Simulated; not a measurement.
Reaction (ligand exchange at the Sn–C bond): `FBN[CH2][SnH3]` + `CC(=O)O` → `CC(=O)[O][SnH3]` + `CNBF`

Calculated with an electronic-structure code (gas phase, PBE0-D4/def2-TZVP geometries, no zero-point term in ΔE). CBS: MP2 limit from def2 TZ/QZ plus the TZ coupled-cluster correction, frozen cores. This one scheme is used for every species. DFT in def2-TZVPP. def2 core potentials past Kr. For Sn outer-core shells are correlated without core-valence functions, which leaves a few kJ/mol of doubt a bond. Each species was taken in one conformer, which may not be the lowest. Close contacts that the SMILES don't draw, and that count in the energies: Sn···O 2.65 Å in `CC(=O)[O][SnH3]`.

CCSD(T)/CBS gives -76.6 kJ/mol.

Another level gave -77.1 kJ/mol. Which?
A. CAM-B3LYP/def2-TZVPP
B. CCSD/def2-TZVPP
C. LDA (SPW92)/def2-TZVPP
D. B97M-V/def2-TZVPP

A. CAM-B3LYP -77.1, CCSD/def2-TZVPP -72.3, LDA (SPW92) -64.9, B97M-V -86.2 kJ/mol.

Largest T1 diagnostic among the species: 0.016.

From BLYP to BHLYP (50 % exact exchange), in def2-TZVPP and without D4, ΔE moves by −4.1 kJ/mol. Leaving LDA and LC-ωPBE aside and taking each functional with its dispersion term where it has one, the values, not all of them listed here, spread over 17.7 kJ/mol, from B97M-V to HSE06-D4. LDA lies +3.9 kJ/mol from PBE without D4.

CCSD(T)/CBS has its own doubt, a few kJ/mol and more with outer-core shells, so smaller differences from it don't rank the levels.

Wall times of runs on species here (8 to 12 atoms): PBE0-D4/def2-TZVPP single point (4 runs), 1.1 to 6.5 s each on 2 to 4 threads; CCSD(T)/def2-TZVPP single point (4 runs), 3.8 s to 12 min each on 2 to 4 threads, plus one NVIDIA H100 GPU for one of the runs. They ran on various AMD EPYC and Arm Neoverse processors (where recorded). Some hosts and some GPUs were shared, and the program was a development build.
